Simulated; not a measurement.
Species: Cl4+. Configuration: [Ne] 3s1.5 3p1 4s0.5 (fractional occupations, a model configuration). All-electron calculation, scalar-relativistic Kohn-Sham, Wu-Cohen GGA, spin-polarised, spherical densities, finite nucleus; open shells are filled with parallel spins first; Fermi nuclear charge, rms radius 3.3654 fm. Program: a radial shooting solver on a logarithmic mesh with Libxc functionals.

Normalised radial functions P(r) = r R(r), r in bohr:

```
   r/bohr * 2p down, o 3p up (the largest magnitude, 1.52, reaches the edge; | marks zero, & curves that meet)
 0.006377                             &
 0.008237                             &
  0.01064                             &
  0.01363                             &
  0.01761                             o*
  0.02275                             o*
  0.02939                             |o*
  0.03796                             |o *
  0.04904                             | o  *
  0.06335                             | o    *
  0.08183                             |   o     *
   0.1057                             |    o       *
   0.1365                             |     o           *
    0.175                             |       o             *
    0.226                             |       o                *
    0.292                             |       o                  *
   0.3771                             |     o                   *
   0.4872                             |o                    *
   0.6293                        o    |               *
   0.8129                  o          |        *
     1.05              o              |   *
    1.356             o               |*
    1.752                o            *
    2.263                     o       *
      2.9                          o  *
    3.747                            o*
     4.84                             &
    6.252                             &
    8.076                             &
```

2p down: eigenvalue -260.33 eV, 0 radial nodes, <r> = 0.404 bohr, 90 % of the charge inside 0.670 bohr. 3p up: eigenvalue -63.851 eV, 1 radial node at r = 0.518 bohr, <r> = 1.42 bohr, 90 % of the charge inside 2.12 bohr.

The calculation behind this took 0.14 s of wall time on one thread of Intel Xeon Platinum 8488C. The host was shared, so the time is rough.
